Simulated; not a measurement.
Values are calculated unless marked as measured or tabulated.
All-electron atom: Ac LXXVI in [Ne] 3s2 3p2. Code: a radial shooting solver on a logarithmic mesh with Libxc functionals. Model: Dirac Kohn-Sham, relativistic LDA (MacDonald-Vosko exchange, VWN5 correlation), spin-unpolarised, spherical densities, finite nucleus; open shells fill j = l - 1/2 first; Fermi nuclear charge, rms radius 5.6697 fm.

Normalised radial functions P(r) = r R(r) (large component), r in bohr:

```
   r/bohr * 1s1/2, o 2p1/2, + 3d3/2 (the largest magnitude, 6.88, reaches the edge; | marks zero, & curves that meet)
 0.001845 + o                            *
 0.002048 +  o                             *
 0.002272 +  o                               *
 0.002541 +  o                                 *
  0.00282 +   o                                  *
 0.003154 +   o                                    *
   0.0035 +    o                                     *
 0.003883 +    o                                       *
 0.004343 +     o                                         *
 0.004819 +     o                                          *
  0.00539 +      o                                           *
 0.005981 +       o                                            *
 0.006637 +        o                                            *
 0.007423 +         o                                            *
 0.008237 +           o                                          *
 0.009213 +            o                                         *
  0.01022 +              o                                      *
  0.01143 |+              o                                    *
  0.01269 |+                o                                 *
  0.01408 |+                  o                             *
  0.01575 |+                    o                        *
  0.01747 | +                     o                  *
  0.01954 | +                       o            *
  0.02169 |  +                        o      *
  0.02406 |  +                          o*
  0.02691 |   +                     *    o
  0.02986 |    +                *          o
   0.0334 |     +           *               o
  0.03706 |       +     *                   o
  0.04146 |        +*                       o
    0.046 |       *  +                     o
  0.05104 |    *       +                 o
  0.05709 |  *           +             o
  0.06335 | *              +        o
  0.07085 |*                 +   o
  0.07862 |*                 o +
  0.08724 *               o     +
  0.09758 *           o          +
   0.1083 *        o             +
   0.1211 *     o                +
   0.1344 *   o                 +
   0.1491 *  o                +
   0.1668 *o               +
   0.1851 *o            +
    0.207 &          +
   0.2297 &       +
   0.2569 &     +
    0.285 &   +
   0.3163 & +
   0.3538 &+
   0.3925 &+
   0.4391 &
   0.4872 &
```

1s1/2: eigenvalue -112925 eV, 0 radial nodes, <r> = 0.0144 bohr, 90 % of the charge inside 0.0266 bohr. 2p1/2: eigenvalue -25640 eV, 0 radial nodes, <r> = 0.0480 bohr, 90 % of the charge inside 0.0807 bohr. 3d3/2 (empty): eigenvalue -9245.6 eV, 0 radial nodes, <r> = 0.126 bohr, 90 % of the charge inside 0.193 bohr.

The run behind this needed 0.05 s of wall time on one thread (processor not recorded).
